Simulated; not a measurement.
The numbers below are computed, except where a source is named.
At5+, configuration [Hg]. Level of theory: scalar-relativistic Kohn-Sham, r2SCAN, spin-unpolarised, spherical densities, finite nucleus; meta-GGA in the generalised Kohn-Sham scheme; Fermi nuclear charge, rms radius 5.5391 fm (a radial shooting solver on a logarithmic mesh with Libxc functionals).

Normalised radial functions P(r) = r R(r), r in bohr:

r	4p	5d	6s
0.0005912	0.0033	0.0000	0.0332
0.0009107	0.0067	0.0000	0.0451
0.001414	0.0138	0.0000	0.0605
0.002178	0.0277	0.0001	0.0783
0.003382	0.0560	0.0004	0.0967
0.005209	0.1098	0.0012	0.1091
0.008088	0.2105	0.0038	0.1040
0.01246	0.3742	0.0116	0.0648
0.01919	0.5948	0.0330	-0.0200
0.0298	0.7711	0.0876	-0.1289
0.0459	0.6218	0.1963	-0.1616
0.07127	-0.1370	0.3454	-0.0012
0.1098	-1.0306	0.3744	0.2240
0.1704	-0.6080	0.0272	0.0738
0.2625	1.2105	-0.5039	-0.3198
0.4044	1.8147	-0.3701	-0.0218
0.6279	0.7400	0.5812	0.5045
0.9672	0.0914	1.0935	-0.1014
1.502	0.0022	0.6836	-0.8850
2.313	0.0000	0.1787	-0.6154
3.592	0.0000	0.0137	-0.1131
5.533	0.0000	0.0002	-0.0041

4p: eigenvalue -823.71 eV, 2 radial nodes at r = 0.0671, 0.199 bohr, <r> = 0.388 bohr, 90 % of the charge inside 0.561 bohr. 5d: eigenvalue -94.688 eV, 2 radial nodes at r = 0.174, 0.490 bohr, <r> = 1.10 bohr, 90 % of the charge inside 1.62 bohr. 6s: eigenvalue -68.982 eV, 5 radial nodes at r = 0.0176, 0.0714, 0.184, 0.410, 0.926 bohr, <r> = 1.77 bohr, 90 % of the charge inside 2.50 bohr.

Cost: the run behind this took 0.13 s (wall time) on one thread (processor not recorded).
